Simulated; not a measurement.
Consider the ligand exchange at the Si–S bond: `CC(C)S[SiH3]` + `C=CN[SiH2]Cl` → `C=CN([SiH3])[SiH2]Cl` + `CC(C)S`.

Gas-phase electronic energies from the program, PBE0-D4/def2-TZVP geometries. CCSD(T)/CBS adds triple-zeta CCSD(T) − MP2 to the extrapolated MP2 energy (def2 sets, frozen cores). DFT in def2-TZVPP. Each species was taken in one conformer, which may not be the lowest.

```csv
species,PBE-D4 energy (Eh)
`CC(C)S[SiH3]`,-807.62085
`C=CN[SiH2]Cl`,-883.89241
`C=CN([SiH3])[SiH2]Cl`,-1174.45313
`CC(C)S`,-517.04887
```

**Question.** Work out ΔE.

**Answer.** ΔE = (-1174.45313) + (-517.04887) − (-807.62085) − (-883.89241) = 0.01126 Eh = +29.6 kJ/mol. CCSD(T)/CBS gives +17.2 kJ/mol.

Largest T1 diagnostic among the species: 0.011.

In def2-TZVPP, CCSD(T) changes the Hartree–Fock value by −8.1 kJ/mol (the triples alone add −0.3 kJ/mol) and MP2 changes it by −7.8 kJ/mol. From PBE to PBE0 (25 % exact exchange), in def2-TZVPP and without D4, ΔE moves by −3.8 kJ/mol. The D4 term adds −7.7 kJ/mol with B3LYP and −3.9 kJ/mol with PBE0; it sums over pairs of atoms, weighted by their polarisabilities, and B3LYP, whose exchange is more repulsive, gets the larger term.

B3LYP here is the variant with VWN-RPA as its local correlation; programs differ in this.

Wall times of runs on species here (11 to 15 atoms): PBE0-D4/def2-TZVPP single point (4 runs), 1.7 to 2.6 s each on 2 to 4 threads, plus one NVIDIA H100 GPU for 2 of the runs; PBE0-D4/def2-TZVP vibrational analysis (2 runs), 85 to 93 s each on 4 threads. The processor was AMD EPYC 7R13 (where recorded). Some hosts and some GPUs were shared, and the program was a development build.
